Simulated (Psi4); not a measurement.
A dimer, BCl3 ··· F2 (SMILES ClB(Cl)Cl and FF); the first 4 atoms form monomer A.

```
6

Cl    -0.8349     1.5325     0.0002
B      0.0001     0.0000    -0.0002
Cl    -0.9099    -1.4892    -0.0003
Cl     1.7447    -0.0434     0.0003
F      0.7724     1.2529     3.2770
F      0.0388     0.0659     3.3315
```

Problem. What interaction energy does SAPT0/jun-cc-pVDZ, frozen core in Psi4 give, and which attractive term is the largest?

Solution. Total -0.88 kJ/mol: electrostatics -1.54, exchange 4.15, induction -0.31, dispersion -3.19. The most attractive term is dispersion.
